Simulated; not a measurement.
H$_{3}$AlCl$_{3}$N, charge -1, doublet, at the geometry of the source list (a state made from the parent by changing its charge; the spin is typed, not shown lowest) (a gas-phase anion, which may not be bound at this level). Base run: HF/6-31G run with an electronic-structure code.

The program was given this input:
Input:
```yaml
crystal:
  periodic: [false, false, false]
  atoms:
    - {symbol: Al, position_ang: [-0.04960000, 0.74120000, 0.80280000]}
    - {symbol: Cl, position_ang: [1.94840000, 1.19290000, 0.93450000]}
    - {symbol: Cl, position_ang: [-0.86010000, -0.44240000, 2.27100000]}
    - {symbol: Cl, position_ang: [-1.27960000, 2.10790000, -0.10970000]}
    - {symbol: N, position_ang: [0.04790000, -0.71630000, -0.77580000]}
    - {symbol: H, position_ang: [-0.64000000, -0.51370000, -1.49750000]}
    - {symbol: H, position_ang: [-0.13590000, -1.65040000, -0.41690000]}
    - {symbol: H, position_ang: [0.96880000, -0.71920000, -1.20840000]}
basis:
  gaussian:
    orbitals: 6-31G
hamiltonian:
  xc: hf
total_charge: -1
magnetization: {spin_polarized: true, initial_magnetization: 1}
```

The bond that is stretched is that between atoms 2 and 1. A test that says stable can miss a lower solution.

Variants of this job, named by their change:

```tsv
change	ΔE vs base (kcal/mol)	<S^2>	stability test says
base	0.000	0.754	minimum
spin_polarized = on; lower_state_search = off	0.000	0.754	undecided (no full test)
spin_polarized = on; lower_state_search = standard	0.000	0.754	minimum
bond × 1.25	-27.53	0.755	minimum
spin_polarized = on; lower_state_search = off; bond × 1.25	-27.53	0.755	undecided (no full test)
spin_polarized = on; lower_state_search = standard; bond × 1.25	-27.53	0.755	minimum
bond × 1.5	-37.04	0.755	minimum
spin_polarized = on; lower_state_search = off; bond × 1.5	-37.04	0.755	undecided (no full test)
spin_polarized = on; lower_state_search = standard; bond × 1.5	-37.04	0.755	minimum
bond × 1.8	-39.09	0.753	minimum
spin_polarized = on; lower_state_search = off; bond × 1.8	-39.09	0.753	undecided (no full test)
spin_polarized = on; lower_state_search = standard; bond × 1.8	-39.09	0.753	minimum
bond × 2.2	-38.05	0.752	minimum
spin_polarized = on; lower_state_search = off; bond × 2.2	-38.05	0.752	undecided (no full test)
spin_polarized = on; lower_state_search = standard; bond × 2.2	-38.05	0.752	minimum
bond × 3.0	-35.55	0.752	minimum
spin_polarized = on; lower_state_search = off; bond × 3.0	-35.55	0.752	undecided (no full test)
spin_polarized = on; lower_state_search = standard; bond × 3.0	-35.55	0.752	minimum
```

A gas-phase anion may not be bound at this level; its values then depend on the basis.

On stretching, the SCF can end on different states; <S^2> shows the spin contamination of each.
